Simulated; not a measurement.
Values are calculated unless marked as measured or tabulated.
Charge is removed step by step from the 3s1/2 level of neutral flerovium, starting from [Rn] 5f14 6d10 7s2 7p2. Code: a radial shooting solver on a logarithmic mesh with Libxc functionals. Model: Dirac Kohn-Sham, PBE, spin-unpolarised, spherical densities, point nucleus; open shells are shared between the two j in proportion to 2j + 1.

\begin{tabular}{lrrr}
removed (e) & E - E(0) (eV) & eigenvalue (eV) & E minus straight line (eV) \\ \hline
0 & 0.000 & -11192.4 & 0.000 \\
0.125 & 1400.1 & -11209.3 & -7.444 \\
0.25 & 2802.3 & -11226.2 & -12.773 \\
0.375 & 4206.7 & -11243.2 & -15.982 \\
0.5 & 5613.1 & -11260.3 & -17.063 \\
0.625 & 7021.7 & -11277.3 & -16.011 \\
0.75 & 8432.5 & -11294.5 & -12.820 \\
0.875 & 9845.3 & -11311.7 & -7.485 \\
1 & 11260.4 & -11328.9 & 0.000 \\
\end{tabular}

Removing the whole electron costs 11260.4 eV by Delta-SCF, against 11192.4 eV from minus the eigenvalue at the starting occupation. Slater's transition state (half an electron removed) gives 11260.3 eV. Integrating minus the eigenvalue over the occupation (Janak's theorem) gives 11260.4 eV. The mean slope of the eigenvalue, de/dn, is 136 eV per electron.

Time and hardware: 9 timed runs behind this took 0.26 to 0.28 s of wall time each (median 0.27 s), on one thread (processor not recorded).
